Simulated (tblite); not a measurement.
`[SiH3]/C=C(/Cl)S[SiH2]C1CC1`. Computed geometry: GFN2-xTB, gas phase.

```
atom  x, y, z in Å
Si1    3.6803   -0.4458    1.1547
C2     2.7714   -0.3427   -0.4876
C3     1.6927    0.4106   -0.6467
Cl4    0.8406    0.4713   -2.1704
S5     1.0434    1.4324    0.6182
Si6   -1.0682    1.4877    0.0870
C7    -1.6768   -0.2690   -0.1737
C8    -2.6362   -0.5659   -1.2956
C9    -3.1196   -0.5900    0.1115
H10    2.7609   -0.9200    2.1891
H11    4.2338    0.8560    1.5190
H12    4.7558   -1.4199    0.9522
H13    3.1250   -0.9088   -1.3371
H14   -1.6155    2.1077    1.2895
H15   -1.2331    2.3538   -1.0764
H16   -0.9734   -1.0633    0.0539
H17   -2.9485    0.2508   -1.9284
H18   -2.5275   -1.5021   -1.8222
H19   -3.3490   -1.5436    0.5627
H20   -3.7614    0.2115    0.4444
```

Give the dihedral angles H16–C7–C9–H20, H14–Si6–C7–C8, H15–Si6–C7–C8.

H16–C7–C9–H20 146° (anticlinal); H14–Si6–C7–C8 109° (anticlinal); H15–Si6–C7–C8 -19° (synperiplanar). Dihedral signs follow IUPAC: positive where, seen along the central bond, the front bond turns clockwise onto the rear one.

Which two atoms are farthest apart?

H12···H20, 8.69 Å; the next longest distance is 8.39 Å.

Work out the bond lengths C2–H13, C3–S5, Si6–H14, Si6–H15, C7–C9, C7–H16, C8–H17, C9–H19 in Å.

For C2–H13 the difference vector is (0.3536, -0.5661, -0.8495) Å, of length 1.0803 Å. C2–H13 1.080; C3–S5 1.751; Si6–H14 1.459; Si6–H15 1.460; C7–C9 1.505; C7–H16 1.085; C8–H17 1.079; C9–H19 1.080 Å.

How far apart are these pairs, which share no bond: Si1···H13, Si6···H11, C7···H11, H10···H16, H12···H15, H13···H15?

Si1···H13 2.595 Å (2 bonds apart); Si6···H11 5.528 Å (5 bonds apart); C7···H11 6.250 Å (6 bonds apart); H10···H16 4.304 Å (7 bonds apart); H12···H15 7.364 Å (6 bonds apart); H13···H15 5.450 Å (5 bonds apart).

What are the angles C2–C3–Cl4, S5–Si6–H14, Si6–C7–H16, C9–C8–H18, C7–C8–H17, C7–C8–H18?

From the scalar product of the two bond vectors; for C2–C3–Cl4 it is -1.2073 Å² over 1.3253 × 1.7468 Å², cos θ = -0.5215. C2–C3–Cl4 121.4°; S5–Si6–H14 100.0°; Si6–C7–H16 116.5°; C9–C8–H18 118.7°; C7–C8–H17 118.2°; C7–C8–H18 118.1°.

Its lowest GFN2-xTB frequency is 11 cm⁻¹, too small to tell a flat minimum from a shallow saddle. The numbers are those of one conformer.

Time: 5.0 s of wall time. Hardware: an Arm Neoverse N1 with one thread, on a shared host. That covers the optimisation of the geometry.
